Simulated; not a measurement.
Values are calculated unless marked as measured or tabulated.
Species: N V. Configuration: [He] 2s1 (the NIST ground configuration).

Level of theory: non-relativistic Kohn-Sham, LDA (Slater exchange, VWN5 correlation), spin-polarised, spherical densities, point nucleus; open shells are filled with parallel spins first (a radial shooting solver on a logarithmic mesh with Libxc functionals).

Energy parts (eV):
| part | energy |
|---|---|
| total | -1304.030 |
| kinetic | 1299.978 |
| electron-nucleus | -2788.968 |
| Hartree | 300.346 |
| exchange-correlation | -115.386 |

Orbitals (lengths in bohr, moments of r in powers of bohr; r(max) is where P^2 peaks):
| orbital | occ. | eigenvalue (eV) | r(max) | <1/r> |
|---|---|---|---|---|
| 1s up | 1 | -476.6154 | 0.1489 | 6.623 |
| 1s down | 1 | -475.2090 | 0.1491 | 6.624 |
| 2s up | 1 | -88.9702 | 0.8939 | 1.394 |
| 2s down | 0 | -82.8699 | 0.8966 | 1.374 |

The highest occupied level is 2s up at -88.970 eV. Virial ratio -V/T = 2.00312. The electron density at the nucleus is 203.6 e/bohr^3. The spin density at the nucleus is 8.614 e/bohr^3 (1s 0.069, 2s 8.544), a Fermi contact field of 452 T. Summed over all electrons, <r^2> = 1.432 bohr^2, which gives a Langevin (diamagnetic) susceptibility term of -1.13 x 10^-6 cm^3/mol. The density falls to 0.001 e/bohr^3 at r = 2.15 bohr. For comparison, the ionisation energy in NIST's Atomic Spectra Database is 97.890 eV (measured). In exact Kohn-Sham theory the highest level is minus the ionisation energy, but local and semilocal functionals leave it too shallow, through self-interaction and a potential that decays too fast; potentials with the right tail come closer.

The calculation behind this took 0.04 s of wall time on one thread (processor not recorded).
